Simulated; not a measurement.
Dy58+, configuration [He] 2s2 2p4. All-electron calculation, scalar-relativistic Kohn-Sham, PBE, spin-polarised, spherical densities, finite nucleus; open shells are filled with parallel spins first (spin-orbit coupling, left out, can overturn this in heavy ions); Fermi nuclear charge, rms radius 5.2218 fm. Program: a radial shooting solver on a logarithmic mesh with Libxc functionals.

Radial electron density D(r) = 4 pi r^2 rho(r):

| r (bohr) | D(r) (e/bohr) | spin D(r) |
|---|---|---|
| 0.001952 | 13.06 | 0.00177 |
| 0.002148 | 15.06 | 0.00278 |
| 0.002365 | 17.31 | 0.00425 |
| 0.002603 | 19.84 | 0.00634 |
| 0.002865 | 22.68 | 0.00931 |
| 0.003154 | 25.82 | 0.0135 |
| 0.003444 | 28.98 | 0.0188 |
| 0.003791 | 32.75 | 0.0268 |
| 0.004173 | 36.83 | 0.0379 |
| 0.004593 | 41.20 | 0.0532 |
| 0.005056 | 45.84 | 0.0744 |
| 0.005566 | 50.69 | 0.104 |
| 0.006127 | 55.67 | 0.143 |
| 0.00669 | 60.27 | 0.192 |
| 0.007364 | 65.21 | 0.264 |
| 0.008106 | 69.94 | 0.361 |
| 0.008923 | 74.29 | 0.490 |
| 0.009822 | 78.08 | 0.662 |
| 0.01081 | 81.14 | 0.890 |
| 0.01181 | 83.15 | 1.16 |
| 0.013 | 84.33 | 1.54 |
| 0.01431 | 84.37 | 2.03 |
| 0.01575 | 83.23 | 2.65 |
| 0.01733 | 80.94 | 3.43 |
| 0.01908 | 77.68 | 4.40 |
| 0.02083 | 74.04 | 5.48 |
| 0.02293 | 69.73 | 6.87 |
| 0.02525 | 65.48 | 8.51 |
| 0.02779 | 61.79 | 10.4 |
| 0.03059 | 59.14 | 12.5 |
| 0.03367 | 57.90 | 14.8 |
| 0.03677 | 58.19 | 16.9 |
| 0.04047 | 60.04 | 19.2 |
| 0.04455 | 63.19 | 21.4 |
| 0.04904 | 67.05 | 23.2 |
| 0.05398 | 70.83 | 24.4 |
| 0.05942 | 73.59 | 24.9 |
| 0.06541 | 74.45 | 24.6 |
| 0.07142 | 73.00 | 23.6 |
| 0.07862 | 68.69 | 21.6 |
| 0.08654 | 61.70 | 18.9 |
| 0.09526 | 52.61 | 15.8 |
| 0.1049 | 42.36 | 12.5 |
| 0.1154 | 32.03 | 9.31 |
| 0.126 | 23.35 | 6.72 |
| 0.1387 | 15.40 | 4.39 |
| 0.1527 | 9.360 | 2.66 |
| 0.1681 | 5.206 | 1.47 |
| 0.1851 | 2.626 | 0.744 |
| 0.2037 | 1.190 | 0.339 |
| 0.2224 | 0.5199 | 0.149 |
| 0.2448 | 0.1862 | 0.0538 |
| 0.2695 | 0.05795 | 0.0169 |
| 0.2967 | 0.01546 | 0.00458 |

D(r) has 2 maxima, at r = 0.0136, 0.0644 bohr, and minima at 0.0345 bohr, inside which lie 2.17 electrons.

Cost: the run behind this needed 0.07 s on one thread of Intel Xeon Platinum 8488C. The host was shared, so the time is rough.
